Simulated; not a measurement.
Program: an electronic-structure code. Geometries: PBE0-D4/def2-TZVP. ΔE: electronic, gas phase. CBS: MP2 limit from def2 TZ/QZ plus the TZ coupled-cluster correction, frozen cores. DFT in def2-TZVPP. One conformer a species, not always the lowest.

Consider the formal exchange of groups at the Si–Si bond: `BN([SiH2][SiH3])[SiH2]Cl` + `N=C[SiH2]N` → `N=C([SiH3])[SiH2]N` + `BN([SiH3])[SiH2]Cl`.

```
             level  ΔE (kJ/mol)
            B2PLYP          6.9
            r2SCAN         11.9
    MP2/def2-TZVPP          4.1
SCS-MP2/def2-TZVPP          3.4
CCSD(T)/def2-TZVPP          9.4
     HF/def2-QZVPP          5.2
    MP2/def2-QZVPP          3.8
SCS-MP2/def2-QZVPP          3.1
```

What does CCSD(T)/CBS give? (Best estimate.)

The calculation gave: +9.4 kJ/mol. The listed levels differ from it by -2.5, 2.5, -5.3, -6.0, 0.0, -4.2, -5.6, -6.3 kJ/mol.

Largest T1 diagnostic among the species: 0.013.

CCSD(T)/CBS has its own doubt, a few kJ/mol and more with outer-core shells, so smaller differences from it don't rank the levels.

Wall times of runs on species here: PBE0-D4/def2-TZVP vibrational analysis (2 runs), 2.3 to 2.8 min each. They ran on 2 to 4 threads of Arm Neoverse V2. Shared hosts; development build.
